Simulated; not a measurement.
Reactions of CH4O2SSi, SMILES `O=CS[SiH2]O`.

Computed with an electronic-structure code on PBE0-D4/def2-TZVP structures; ΔE is electronic, products minus reactants. CCSD(T)/CBS is the MP2 limit (def2-TZVPP, def2-QZVPP) plus CCSD(T) − MP2 in def2-TZVPP, frozen cores. This one scheme is used for every species. Functionals use def2-TZVPP. For Se outer-core shells are correlated without core-valence functions, which leaves a few kJ/mol of doubt a bond. Scalar relativity is left out up to krypton. Each species was taken in one conformer, which may not be the lowest.

| reaction | CCSD/CBS(def2) (eV) | B2PLYP (eV) | ωB97X-V (eV) | CCSD(T)/CBS(def2) (eV) |
| --- | --- | --- | --- | --- |
| `O=CS[SiH2]O` + `F[SiH3]` → `O=C[SiH2]F` + `O[SiH2]S` | 0.28 | 0.37 | 0.35 | 0.34 |
| `O=CS[SiH2]O` + H₂Se → `O=C[SeH]` + `O[SiH2]S` | 0.13 | 0.11 | 0.16 | 0.15 |
| `O=CS[SiH2]O` + `CC#C[SiH3]` → `O[SiH2]C#C[SiH3]` + `CSC=O` | 0.55 | 0.54 | 0.59 | 0.55 |
| `O=CS[SiH2]O` + `C=CC(F)Cl` → `O[SiH2]C(F)Cl` + `C=CSC=O` | 1.02 | 0.96 | 0.99 | 1.00 |
| `O=CS[SiH2]O` + `C[SeH]` → `O[SiH2][SeH]` + `CSC=O` | -0.08 | -0.06 | -0.06 | -0.07 |
| `O=CS[SiH2]O` + `C=[CH][AlH][Cl]` → `O[SiH2][AlH][Cl]` + `C=CSC=O` | 1.28 | 1.23 | 1.22 | 1.27 |
| `O=CS[SiH2]O` + `C[CH2][AlH2]` → `O[SiH2][AlH2]` + `CCSC=O` | 1.02 | 1.03 | 0.99 | 1.03 |
| `O=CS[SiH2]O` + `[SiH3][SiH2]Cl` → `O[SiH2][SiH2]Cl` + `O=CS[SiH3]` | 0.25 | 0.25 | 0.25 | 0.25 |

Largest T1 diagnostic: 0.017, for `O=CS[SiH3]`.

Wall times of runs on species here (3 to 11 atoms): PBE0-D4/def2-TZVPP single point (22 runs), 0.55 to 4.7 s each; PBE0-D4/def2-TZVP vibrational analysis (20 runs), 4.5 s to 3.2 min each. They ran on 2 to 4 threads of various AMD EPYC and Arm Neoverse processors (where recorded). Some hosts were shared, so the times are rough. The program was a development build.
